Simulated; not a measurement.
Q: Coulomb parameter of the 4f shell of neutral ytterbium in the model configuration [Xe] 4f13 5d1 6s2, as a second difference U = [E(n + 0.25) + E(n - 0.25) - 2 E(n)] / (0.25)^2 with all orbitals relaxed. "Bare": the charge of the atom changes with n. "Screened": the 5d shell takes up the change at fixed total charge, which measures U(4f,4f) + U(5d,5d) - 2 U(4f,5d). Method: scalar-relativistic Kohn-Sham, PBE, spin-unpolarised, spherical densities, finite nucleus; Fermi nuclear charge, rms radius 5.3108 fm; computed with a radial shooting solver on a logarithmic mesh with Libxc functionals. Estimate both.

A: U(bare) = 13.920 eV, U(screened by 5d) = 5.720 eV, against the Slater integral F0(4f,4f) = 34.535 eV with frozen orbitals. The step up makes a negative ion, whose loosely bound charge lowers the bare value.

Run times: 5 timed runs behind this took 0.18 to 0.2 s of wall time each (median 0.19 s), on one thread (processor not recorded).
